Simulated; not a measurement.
Reactions of `[OH][GaH][SeH]`.

Gas-phase electronic energies from the program, PBE0-D4/def2-TZVP geometries. CCSD(T)/CBS is the MP2 limit (def2-TZVPP, def2-QZVPP) plus CCSD(T) − MP2 in def2-TZVPP, frozen cores. Functionals use def2-TZVPP. def2 core potentials past Kr. For Ga, In, Se outer-core shells are correlated without core-valence functions, which leaves a few kJ/mol of doubt a bond. Scalar relativity is left out up to krypton. Each species was taken in one conformer, which may not be the lowest. Close contacts that the SMILES don't draw, and that count in the energies: Cl···Al 2.60 Å in `[CH3][Al]([OH])[CH2]Cl`.

```
                                                                                 reaction  CCSD(T)/CBS(def2) (eV)
                        `[OH][GaH][SeH]` + `CO[SiH2]C` → `CO[SiH](C)[SeH]` + `[OH][GaH2]`                    0.32
`[OH][GaH][SeH]` + `[CH3][Al]([OH])[CH2]Cl` → `Cl[CH2][GaH][SeH]` + `[CH3][Al]([OH])[OH]`                   -0.69
                    `[OH][GaH][SeH]` + `[F][InH][F]` → `[F][In]([F])[SeH]` + `[OH][GaH2]`                    0.09
               `[OH][GaH][SeH]` + `O=C(O)O[SiH3]` → `O=C([SeH])O[SiH3]` + `[OH][GaH][OH]`                       ?
```

(1) Fill in the missing values. (An estimate is asked.)

Largest T1 diagnostic: 0.017, for `[F][InH][F]`.

Answers

(1) Computed: `[OH][GaH][SeH]` + `O=C(O)O[SiH3]` → `O=C([SeH])O[SiH3]` + `[OH][GaH][OH]`: +0.70 eV.

Wall times of runs on species here (4 to 13 atoms): PBE0-D4/def2-TZVPP single point (12 runs), 1.1 to 5.5 s each on 2 to 4 threads, plus one NVIDIA H100 GPU for one of the runs; PBE0-D4/def2-TZVP vibrational analysis (8 runs), 31 s to 2.8 min each on 2 to 4 threads. They ran on various AMD EPYC, Arm Neoverse and Intel Xeon processors (where recorded). Some hosts and some GPUs were shared with other jobs. The program was a development build.
